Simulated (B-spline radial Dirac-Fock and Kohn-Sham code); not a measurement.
## Auger decay of the 4p3/2 hole in Sg²⁺

System: seaborgium as Sg²⁺, 1s2 2s2 2p6 3s2 3p6 3d10 4s2 4p6 4d10 4f14 5s2 5p6 5d10 5f14 6s2 6p6 6d3 7s1 (predicted ground configuration).

Level of theory: independent-particle rates on relativistic LDA orbitals of the hole state (multipoles up to L = 3, Coulomb Auger matrix elements, transition energies from Dirac-Fock); an atomic code on a B-spline grid. Kinetic energies are configuration averages from the vacuum level; the two-hole energies are estimated from single-hole states.

| transition | kinetic energy (eV) | width (meV) | share (%) |
| --- | --- | --- | --- |
| N3-N5O3 | 26.68 | 1450 | 13.5 |
| N3-N4O4 | 81.66 | 229 | 2.1 |
| N3-N4O5 | 102.6 | 327 | 3.0 |
| N3-N5O4 | 171.5 | 1370 | 12.8 |
| N3-N5O5 | 193.7 | 1610 | 15.0 |
| N3-N6O1 | 243.9 | 156 | 1.5 |
| N3-N7O1 | 269.2 | 360 | 3.4 |
| N3-N5P1 | – | 286 | 2.7 |
| N3-N5P2 | 337.2 | 276 | 2.6 |
| N3-N5O6 | 362.8 | 281 | 2.6 |
| N3-N5P3 | 365.4 | 212 | 2.0 |
| N3-N5O7 | 366.8 | 334 | 3.1 |
| N3-N7O2 | 367.5 | 224 | 2.1 |
| N3-N6O3 | 487.4 | 570 | 5.3 |
| N3-N7O3 | 512.8 | 688 | 6.4 |
| N3-O3O5 | 1084.1 | 140 | 1.3 |

A dash stands for an energy that rests on an unreliable hole state.

Coster-Kronig rates are the weakest part of this model and often come out 1.5 to 2.5 times too large. The listed channels hold 79 % of the non-radiative rate. Summed by principal shells, of 10.7 eV in all: NNO 78.2 %, NNP 11.8 %, NOO 7.7 %, NOP 1.2 %, NNN 0.6 %, NNQ 0.3 %.

Values without a named source are computed, but for edge energies of neutral atoms, which are taken from tables.
